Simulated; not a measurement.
Computed with an electronic-structure code on PBE0-D4/def2-TZVP structures; ΔE is electronic, products minus reactants. CBS: MP2 limit from def2 TZ/QZ plus the TZ coupled-cluster correction, frozen cores. This one scheme is used for every species. DFT in def2-TZVPP. For Ge outer-core shells are correlated without core-valence functions, which leaves a few kJ/mol of doubt a bond. Scalar relativity is left out up to krypton. Each species was taken in one conformer, which may not be the lowest.

`N=[C](F)[GeH3]` + NH₃ → `N=[C](N)[GeH3]` + H–F  (substitution at a C–F bond)

CCSD(T)/CBS gives -0.26 eV.

(1) Another level gave -0.21 eV. Which?
A. ωB97X-V/def2-TZVPP
B. HF/def2-TZVPP
C. CCSD/def2-TZVPP
D. MP2/def2-TZVPP

Largest T1 diagnostic among the species: 0.013.

Results:

(1) C. CCSD/def2-TZVPP -0.21, HF/def2-TZVPP -0.10, MP2/def2-TZVPP -0.32, ωB97X-V -0.16 eV.

In def2-TZVPP, CCSD(T) changes the Hartree–Fock value by −0.11 eV (the triples alone add −0.01 eV) and MP2 changes it by −0.22 eV. The D4 term adds −0.07 eV with B3LYP and −0.04 eV with PBE0; it sums over pairs of atoms, weighted by their polarisabilities, and B3LYP, whose exchange is more repulsive, gets the larger term.

B3LYP here is the variant with VWN-RPA as its local correlation; programs differ in this.

CCSD(T)/CBS has its own doubt, a few kJ/mol and more with outer-core shells, so smaller differences from it don't rank the levels.

Wall times of runs on species here (2 to 10 atoms): PBE0-D4/def2-TZVPP single point (4 runs), 0.15 to 2.6 s each; wB97X-V/def2-TZVPP single point (4 runs), 0.4 to 7 s each; PBE0-D4/def2-TZVP vibrational analysis (3 runs), 1.2 to 57 s each; CCSD(T)/def2-TZVPP single point (4 runs), 0.25 s to 2 min each. They ran on 2 to 4 threads of AMD EPYC 7R13 or Arm Neoverse V1 (where recorded). Some hosts were shared with other jobs. The program was a development build.
